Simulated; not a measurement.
System: C$_{2}$H$_{4}$Cl$_{2}$, charge 0, singlet. C2H4Cl2 (1,1-dichloroethane, SMILES CC(Cl)Cl).
B3LYP-D3(BJ)/def2-TZVP minimum from the program:
```xyz
8

C     -1.6126    -0.5750     0.3089
C     -0.1806    -0.1399     0.4961
Cl     0.9362    -1.1934    -0.4372
Cl     0.0348     1.5780     0.0161
H     -1.9006    -0.4974    -0.7382
H     -1.7249    -1.6101     0.6326
H     -2.2680     0.0597     0.9058
H      0.1470    -0.2021     1.5277
```
Charge 0, spin multiplicity 1.

Property: enthalpy of formation at 298 K (by atomisation, with harmonic B3LYP-D3(BJ) thermal terms and the atoms' measured values of the G2/97 table; no spin-orbit terms), in kcal/mol. Radicals and triplets start from unrestricted determinants; spin-orbit coupling is neglected. CBS(X,Y): correlation extrapolated as X^-3, Hartree-Fock from the larger set. A bracket is a step between two methods taken in the basis named. Functionals run without relativity, which enters their misses. Double hybrids freeze cores in their MP2 part. 'core' is core correlation in cc-pwCVTZ (1s frozen past Ne), 'X2C' scalar relativity in cc-pVTZ-DK, both at CCSD(T). For partners of very few electrons the exact lower level stands in for a higher one.

Measured: -30.4 kcal/mol, -127.4 kJ/mol (Active Thermochemical Tables 1.112 (ions: stationary electron), as tabulated in the package chemicals); atomic spin-orbit terms, which the calculations lack, would raise the computed values.

Task: How far off this value is PBE/def2-TZVPD, in which direction, and which of these levels come nearer: r2SCAN/def2-TZVPD, wB97M-V/def2-TZVPD, B2PLYP/def2-TZVPD, CCSD(T)/CBS(cc-pV(T+d)Z,cc-pV(Q+d)Z) + core + X2C, and the same with [CCSDT(Q) - CCSD(T)]/cc-pV(D+d)Z added?

Result: PBE gives -46.0 kcal/mol, 15.6 kcal/mol below it. Errors of the others: r2SCAN/def2-TZVPD -4.4; wB97M-V/def2-TZVPD -4.4; B2PLYP/def2-TZVPD 8.8; CCSD(T)/CBS(cc-pV(T+d)Z,cc-pV(Q+d)Z) + core + X2C -4.0; CCSD(T)/CBS(cc-pV(T+d)Z,cc-pV(Q+d)Z) + [CCSDT(Q) - CCSD(T)]/cc-pV(D+d)Z + core + X2C -4.4 kcal/mol. Nearer than PBE: r2SCAN/def2-TZVPD, wB97M-V/def2-TZVPD, B2PLYP/def2-TZVPD, CCSD(T)/CBS(cc-pV(T+d)Z,cc-pV(Q+d)Z) + core + X2C, CCSD(T)/CBS(cc-pV(T+d)Z,cc-pV(Q+d)Z) + [CCSDT(Q) - CCSD(T)]/cc-pV(D+d)Z + core + X2C. The highest level lies 4.4 kcal/mol below the tabulated value. The missing atomic spin-orbit terms explain part of this, and the tabulated value, which was not checked at its source, may itself be off. Misses of a few kcal/mol therefore don't rank these levels, while PBE's overbinding is far larger.
